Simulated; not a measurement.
# Molecular dynamics of CH$_{7}$ClOSi$_{2}$

Input file:

```yaml
crystal:
  periodic: [false, false, false]
  atoms:
    - { symbol: Si, position_ang: [-0.8605, -0.8577, 0.4603] }
    - { symbol: Si, position_ang: [-0.3005, 1.6586, 0.217] }
    - { symbol: O, position_ang: [-0.2176, -1.4334, -0.8844] }
    - { symbol: C, position_ang: [1.0083, -0.9532, -0.6867] }
    - { symbol: H, position_ang: [0.9419, 0.4072, -0.436] }
    - { symbol: H, position_ang: [-0.2571, -1.522, 1.6186] }
    - { symbol: Cl, position_ang: [-2.7786, -1.4855, 0.4586] }
    - { symbol: H, position_ang: [0.777, 2.0019, 1.1539] }
    - { symbol: H, position_ang: [-0.0016, 2.1863, -1.1232] }
    - { symbol: H, position_ang: [-1.4809, 2.4118, 0.6543] }
    - { symbol: H, position_ang: [1.5578, -1.3536, 0.1612] }
    - { symbol: H, position_ang: [1.6119, -1.0606, -1.5936] }
magnetization:
  spin_polarized: true
basis:
  gaussian: { orbitals: STO-3G }
hamiltonian:
  xc: pbe0
md:
  timestep: 0.5
  n_steps: 150
  ensemble: nve
  temperature: 600.0
  initial_velocities: maxwell_boltzmann
  seed: 110115
```

Run as:

```bash
$ dft run input.yaml --threads 1 --pin off --max-ram 2048MiB --backend cpu --events-out ev --progress --plain --runs-dir out
```

It starts from a rough guess of a transition structure, not a stationary point.

Output, in part (one step line in 2, the closing report, with atoms numbered from 0):

```
md step     0: t =     0.00 fs  T =   600.0 K  F+E_penalty+E_count = -31101.62687262 eV  E_kin = 0.775560 eV  conserved = -31100.85131263 eV  (25 SCF iters)
md step     2: t =     1.00 fs  T =   747.4 K  F+E_penalty+E_count = -31101.81895628 eV  E_kin = 0.966145 eV  conserved = -31100.85281158 eV  (26 SCF iters)
md step     4: t =     2.00 fs  T =   994.8 K  F+E_penalty+E_count = -31102.14284155 eV  E_kin = 1.285912 eV  conserved = -31100.85692908 eV  (25 SCF iters)
md step     6: t =     3.00 fs  T =  1146.6 K  F+E_penalty+E_count = -31102.34807961 eV  E_kin = 1.482137 eV  conserved = -31100.86594244 eV  (25 SCF iters)
md step     8: t =     4.00 fs  T =   919.3 K  F+E_penalty+E_count = -31102.05006369 eV  E_kin = 1.188257 eV  conserved = -31100.86180641 eV  (26 SCF iters)
md step    10: t =     5.00 fs  T =   715.6 K  F+E_penalty+E_count = -31101.76426231 eV  E_kin = 0.925029 eV  conserved = -31100.83923356 eV  (26 SCF iters)
md step    12: t =     6.00 fs  T =  1240.3 K  F+E_penalty+E_count = -31102.46860824 eV  E_kin = 1.603162 eV  conserved = -31100.86544595 eV  (27 SCF iters)
md step    14: t =     7.00 fs  T =  1630.2 K  F+E_penalty+E_count = -31102.97542654 eV  E_kin = 2.107226 eV  conserved = -31100.86820039 eV  (27 SCF iters)
md step    16: t =     8.00 fs  T =  1535.8 K  F+E_penalty+E_count = -31102.84199460 eV  E_kin = 1.985165 eV  conserved = -31100.85682930 eV  (26 SCF iters)
md step    18: t =     9.00 fs  T =  1350.6 K  F+E_penalty+E_count = -31102.59778670 eV  E_kin = 1.745751 eV  conserved = -31100.85203587 eV  (26 SCF iters)
md step    20: t =    10.00 fs  T =  1304.7 K  F+E_penalty+E_count = -31102.53829230 eV  E_kin = 1.686446 eV  conserved = -31100.85184679 eV  (27 SCF iters)
md step    22: t =    11.00 fs  T =  1424.5 K  F+E_penalty+E_count = -31102.69352589 eV  E_kin = 1.841354 eV  conserved = -31100.85217203 eV  (27 SCF iters)
md step    24: t =    12.00 fs  T =  1688.0 K  F+E_penalty+E_count = -31103.03565170 eV  E_kin = 2.181902 eV  conserved = -31100.85374934 eV  (27 SCF iters)
md step    26: t =    13.00 fs  T =  2003.8 K  F+E_penalty+E_count = -31103.45029322 eV  E_kin = 2.590112 eV  conserved = -31100.86018160 eV  (27 SCF iters)
md step    28: t =    14.00 fs  T =  2095.5 K  F+E_penalty+E_count = -31103.57731424 eV  E_kin = 2.708595 eV  conserved = -31100.86871950 eV  (27 SCF iters)
md step    30: t =    15.00 fs  T =  1769.6 K  F+E_penalty+E_count = -31103.14072661 eV  E_kin = 2.287439 eV  conserved = -31100.85328746 eV  (27 SCF iters)
md step    32: t =    16.00 fs  T =  1713.1 K  F+E_penalty+E_count = -31103.06134402 eV  E_kin = 2.214329 eV  conserved = -31100.84701487 eV  (28 SCF iters)
md step    34: t =    17.00 fs  T =  2111.2 K  F+E_penalty+E_count = -31103.59777889 eV  E_kin = 2.728930 eV  conserved = -31100.86884880 eV  (28 SCF iters)
md step    36: t =    18.00 fs  T =  2160.2 K  F+E_penalty+E_count = -31103.65398927 eV  E_kin = 2.792269 eV  conserved = -31100.86172076 eV  (28 SCF iters)
md step    38: t =    19.00 fs  T =  1944.2 K  F+E_penalty+E_count = -31103.36763603 eV  E_kin = 2.513085 eV  conserved = -31100.85455106 eV  (28 SCF iters)
md step    40: t =    20.00 fs  T =  1752.5 K  F+E_penalty+E_count = -31103.11898360 eV  E_kin = 2.265300 eV  conserved = -31100.85368331 eV  (27 SCF iters)
md step    42: t =    21.00 fs  T =  1650.9 K  F+E_penalty+E_count = -31102.98667992 eV  E_kin = 2.133904 eV  conserved = -31100.85277547 eV  (28 SCF iters)
md step    44: t =    22.00 fs  T =  1676.5 K  F+E_penalty+E_count = -31103.01918982 eV  E_kin = 2.167016 eV  conserved = -31100.85217388 eV  (28 SCF iters)
md step    46: t =    23.00 fs  T =  1840.4 K  F+E_penalty+E_count = -31103.23451146 eV  E_kin = 2.378840 eV  conserved = -31100.85567124 eV  (27 SCF iters)
md step    48: t =    24.00 fs  T =  1976.4 K  F+E_penalty+E_count = -31103.41946563 eV  E_kin = 2.554717 eV  conserved = -31100.86474896 eV  (27 SCF iters)
md step    50: t =    25.00 fs  T =  1770.8 K  F+E_penalty+E_count = -31103.15236166 eV  E_kin = 2.288915 eV  conserved = -31100.86344669 eV  (27 SCF iters)
md step    52: t =    26.00 fs  T =  1446.7 K  F+E_penalty+E_count = -31102.71568746 eV  E_kin = 1.869974 eV  conserved = -31100.84571330 eV  (27 SCF iters)
md step    54: t =    27.00 fs  T =  1579.1 K  F+E_penalty+E_count = -31102.90416325 eV  E_kin = 2.041180 eV  conserved = -31100.86298280 eV  (26 SCF iters)
md step    56: t =    28.00 fs  T =  1646.1 K  F+E_penalty+E_count = -31102.99022538 eV  E_kin = 2.127788 eV  conserved = -31100.86243703 eV  (27 SCF iters)
md step    58: t =    29.00 fs  T =  1492.4 K  F+E_penalty+E_count = -31102.78459736 eV  E_kin = 1.929119 eV  conserved = -31100.85547850 eV  (27 SCF iters)
md step    60: t =    30.00 fs  T =  1340.9 K  F+E_penalty+E_count = -31102.58918758 eV  E_kin = 1.733204 eV  conserved = -31100.85598367 eV  (27 SCF iters)
md step    62: t =    31.00 fs  T =  1198.1 K  F+E_penalty+E_count = -31102.40294785 eV  E_kin = 1.548640 eV  conserved = -31100.85430785 eV  (27 SCF iters)
md step    64: t =    32.00 fs  T =  1124.0 K  F+E_penalty+E_count = -31102.30441445 eV  E_kin = 1.452866 eV  conserved = -31100.85154859 eV  (27 SCF iters)
md step    66: t =    33.00 fs  T =  1227.8 K  F+E_penalty+E_count = -31102.43897155 eV  E_kin = 1.587062 eV  conserved = -31100.85190923 eV  (27 SCF iters)
md step    68: t =    34.00 fs  T =  1484.5 K  F+E_penalty+E_count = -31102.77653139 eV  E_kin = 1.918874 eV  conserved = -31100.85765760 eV  (26 SCF iters)
md step    70: t =    35.00 fs  T =  1652.3 K  F+E_penalty+E_count = -31103.00022409 eV  E_kin = 2.135810 eV  conserved = -31100.86441423 eV  (26 SCF iters)
md step    72: t =    36.00 fs  T =  1541.5 K  F+E_penalty+E_count = -31102.84865469 eV  E_kin = 1.992535 eV  conserved = -31100.85611928 eV  (26 SCF iters)
md step    74: t =    37.00 fs  T =  1501.9 K  F+E_penalty+E_count = -31102.79438053 eV  E_kin = 1.941362 eV  conserved = -31100.85301857 eV  (26 SCF iters)
md step    76: t =    38.00 fs  T =  1662.2 K  F+E_penalty+E_count = -31103.00969661 eV  E_kin = 2.148608 eV  conserved = -31100.86108858 eV  (26 SCF iters)
md step    78: t =    39.00 fs  T =  1725.0 K  F+E_penalty+E_count = -31103.08857839 eV  E_kin = 2.229728 eV  conserved = -31100.85885026 eV  (26 SCF iters)
md step    80: t =    40.00 fs  T =  1668.1 K  F+E_penalty+E_count = -31103.01563729 eV  E_kin = 2.156231 eV  conserved = -31100.85940640 eV  (27 SCF iters)
md step    82: t =    41.00 fs  T =  1474.4 K  F+E_penalty+E_count = -31102.76262619 eV  E_kin = 1.905770 eV  conserved = -31100.85685591 eV  (27 SCF iters)
md step    84: t =    42.00 fs  T =  1241.6 K  F+E_penalty+E_count = -31102.45735509 eV  E_kin = 1.604881 eV  conserved = -31100.85247447 eV  (27 SCF iters)
md step    86: t =    43.00 fs  T =  1154.1 K  F+E_penalty+E_count = -31102.34271515 eV  E_kin = 1.491830 eV  conserved = -31100.85088533 eV  (27 SCF iters)
md step    88: t =    44.00 fs  T =  1280.0 K  F+E_penalty+E_count = -31102.50873827 eV  E_kin = 1.654474 eV  conserved = -31100.85426442 eV  (26 SCF iters)
md step    90: t =    45.00 fs  T =  1467.1 K  F+E_penalty+E_count = -31102.75780401 eV  E_kin = 1.896428 eV  conserved = -31100.86137603 eV  (26 SCF iters)
md step    92: t =    46.00 fs  T =  1455.4 K  F+E_penalty+E_count = -31102.74226160 eV  E_kin = 1.881205 eV  conserved = -31100.86105699 eV  (26 SCF iters)
md step    94: t =    47.00 fs  T =  1312.8 K  F+E_penalty+E_count = -31102.55110073 eV  E_kin = 1.696909 eV  conserved = -31100.85419169 eV  (26 SCF iters)
md step    96: t =    48.00 fs  T =  1306.4 K  F+E_penalty+E_count = -31102.54541073 eV  E_kin = 1.688705 eV  conserved = -31100.85670565 eV  (26 SCF iters)
md step    98: t =    49.00 fs  T =  1421.3 K  F+E_penalty+E_count = -31102.69239681 eV  E_kin = 1.837159 eV  conserved = -31100.85523754 eV  (23 SCF iters)
md step   100: t =    50.00 fs  T =  1613.0 K  F+E_penalty+E_count = -31102.94640998 eV  E_kin = 2.084950 eV  conserved = -31100.86146029 eV  (26 SCF iters)
md step   102: t =    51.00 fs  T =  1624.5 K  F+E_penalty+E_count = -31102.96151838 eV  E_kin = 2.099859 eV  conserved = -31100.86165965 eV  (26 SCF iters)
md step   104: t =    52.00 fs  T =  1403.5 K  F+E_penalty+E_count = -31102.67000987 eV  E_kin = 1.814182 eV  conserved = -31100.85582800 eV  (26 SCF iters)
md step   106: t =    53.00 fs  T =  1174.5 K  F+E_penalty+E_count = -31102.37009457 eV  E_kin = 1.518113 eV  conserved = -31100.85198153 eV  (26 SCF iters)
md step   108: t =    54.00 fs  T =  1112.7 K  F+E_penalty+E_count = -31102.29054533 eV  E_kin = 1.438253 eV  conserved = -31100.85229219 eV  (26 SCF iters)
md step   110: t =    55.00 fs  T =  1210.2 K  F+E_penalty+E_count = -31102.42047051 eV  E_kin = 1.564341 eV  conserved = -31100.85613001 eV  (26 SCF iters)
md step   112: t =    56.00 fs  T =  1312.5 K  F+E_penalty+E_count = -31102.55604536 eV  E_kin = 1.696600 eV  conserved = -31100.85944500 eV  (26 SCF iters)
md step   114: t =    57.00 fs  T =  1306.0 K  F+E_penalty+E_count = -31102.54699970 eV  E_kin = 1.688119 eV  conserved = -31100.85888074 eV  (26 SCF iters)
md step   116: t =    58.00 fs  T =  1220.7 K  F+E_penalty+E_count = -31102.43715079 eV  E_kin = 1.577885 eV  conserved = -31100.85926541 eV  (24 SCF iters)
md step   118: t =    59.00 fs  T =  1133.1 K  F+E_penalty+E_count = -31102.31703411 eV  E_kin = 1.464646 eV  conserved = -31100.85238805 eV  (26 SCF iters)
md step   120: t =    60.00 fs  T =  1282.0 K  F+E_penalty+E_count = -31102.51280480 eV  E_kin = 1.657168 eV  conserved = -31100.85563662 eV  (26 SCF iters)
md step   122: t =    61.00 fs  T =  1516.7 K  F+E_penalty+E_count = -31102.82428050 eV  E_kin = 1.960463 eV  conserved = -31100.86381742 eV  (26 SCF iters)
md step   124: t =    62.00 fs  T =  1486.3 K  F+E_penalty+E_count = -31102.78081302 eV  E_kin = 1.921184 eV  conserved = -31100.85962901 eV  (26 SCF iters)
md step   126: t =    63.00 fs  T =  1297.6 K  F+E_penalty+E_count = -31102.53054105 eV  E_kin = 1.677310 eV  conserved = -31100.85323090 eV  (27 SCF iters)
md step   128: t =    64.00 fs  T =  1216.6 K  F+E_penalty+E_count = -31102.42380697 eV  E_kin = 1.572625 eV  conserved = -31100.85118202 eV  (26 SCF iters)
md step   130: t =    65.00 fs  T =  1342.8 K  F+E_penalty+E_count = -31102.58916703 eV  E_kin = 1.735691 eV  conserved = -31100.85347605 eV  (26 SCF iters)
md step   132: t =    66.00 fs  T =  1585.0 K  F+E_penalty+E_count = -31102.90561304 eV  E_kin = 2.048709 eV  conserved = -31100.85690450 eV  (26 SCF iters)
md step   134: t =    67.00 fs  T =  1797.9 K  F+E_penalty+E_count = -31103.18368724 eV  E_kin = 2.323976 eV  conserved = -31100.85971158 eV  (26 SCF iters)
md step   136: t =    68.00 fs  T =  1847.6 K  F+E_penalty+E_count = -31103.25210358 eV  E_kin = 2.388214 eV  conserved = -31100.86388986 eV  (26 SCF iters)
md step   138: t =    69.00 fs  T =  1666.9 K  F+E_penalty+E_count = -31103.00860278 eV  E_kin = 2.154645 eV  conserved = -31100.85395753 eV  (26 SCF iters)
md step   140: t =    70.00 fs  T =  1671.6 K  F+E_penalty+E_count = -31103.01082295 eV  E_kin = 2.160726 eV  conserved = -31100.85009704 eV  (26 SCF iters)
md step   142: t =    71.00 fs  T =  1979.8 K  F+E_penalty+E_count = -31103.42282537 eV  E_kin = 2.559108 eV  conserved = -31100.86371710 eV  (26 SCF iters)
md step   144: t =    72.00 fs  T =  2069.8 K  F+E_penalty+E_count = -31103.53809710 eV  E_kin = 2.675396 eV  conserved = -31100.86270104 eV  (28 SCF iters)
md step   146: t =    73.00 fs  T =  1880.0 K  F+E_penalty+E_count = -31103.28549311 eV  E_kin = 2.430037 eV  conserved = -31100.85545619 eV  (27 SCF iters)
md step   148: t =    74.00 fs  T =  1687.6 K  F+E_penalty+E_count = -31103.03347935 eV  E_kin = 2.181454 eV  conserved = -31100.85202564 eV  (27 SCF iters)
md step   150: t =    75.00 fs  T =  1658.5 K  F+E_penalty+E_count = -31102.99595741 eV  E_kin = 2.143724 eV  conserved = -31100.85223384 eV  (25 SCF iters)
Total energy: -31102.99597746 eV, -1143.0140198036 hartree
Atom 0 at    -0.658440    -0.667651     0.568889 Å, force    -0.088907    -1.351619    -2.093990 eV/Å
Atom 1 at    -0.804927     1.609833     0.482830 Å, force    -0.039869     0.911406    -0.713523 eV/Å
Atom 2 at     0.004909    -1.664241    -0.793851 Å, force     0.318166     2.220797     1.404423 eV/Å
Atom 3 at     1.447420    -1.480626    -1.236574 Å, force     0.538002    -2.531251     2.324835 eV/Å
Atom 4 at     1.344770    -1.347573    -2.335039 Å, force     0.645890     0.577576     0.095257 eV/Å
Atom 5 at    -0.130538    -1.233993     1.813042 Å, force    -0.294086     0.186894    -0.094113 eV/Å
Atom 6 at    -2.770648    -1.243323     0.344304 Å, force     1.550156     0.264492     0.365149 eV/Å
Atom 7 at     0.434965     2.410177     0.515769 Å, force    -0.442684    -0.745805    -0.155875 eV/Å
Atom 8 at    -1.608461     2.039010    -0.691903 Å, force     0.681924    -0.443310     0.726653 eV/Å
Atom 9 at    -1.541972     2.036696     1.641192 Å, force    -0.116146    -0.114360     0.198582 eV/Å
Atom 10 at     2.275033    -0.661260    -0.708445 Å, force    -3.134162    -2.921598    -1.700334 eV/Å
Atom 11 at     1.756027    -2.676958    -1.096936 Å, force     0.381718     3.946780    -0.357064 eV/Å
Dipole moment:     0.808856     0.381634     0.122207 e Å
```

The run went to its last step. The conserved energy stayed within 1.7 meV per atom of its start (net change -0.077 meV per atom), so the integration is sound. The system heated up, since it started high on the potential surface and ran downhill. A run of 0.075 ps of so small a system gives no equilibrium averages. The orbitals stay closed-shell, which can raise the energy where a bond breaks towards radicals; this wasn't checked here. Limits of this set-up: minimal basis.

The step under study would form Si2–H5, Si1–C4 and break Si1–Si2, C4–H5. These pairs go: Si2–H5 1.88 → 4.62 Å, Si1–C4 2.19 → 2.89 Å, Si1–Si2 2.59 → 2.28 Å, C4–H5 1.38 → 1.11 Å. In the last frame they stand as before the step (other bonds may differ from the relaxed reactants and products). It ends as one piece, CH7ClOSi2. Pairs count as bonded within 1.25 times the sum of covalent radii (0.12 Å more for H–H).

Last frame:

```xyz
12
Properties=species:S:1:pos:R:3
Si -0.658 -0.668 0.569
Si -0.805 1.610 0.483
O 0.005 -1.664 -0.794
C 1.447 -1.481 -1.237
H 1.345 -1.348 -2.335
H -0.131 -1.234 1.813
Cl -2.771 -1.243 0.344
H 0.435 2.410 0.516
H -1.609 2.039 -0.692
H -1.542 2.037 1.641
H 2.275 -0.661 -0.708
H 1.756 -2.677 -1.097
```

Time of the run: 11 min on 1 thread of Arm Neoverse V1, on a shared host, peak memory 0.17 GiB.
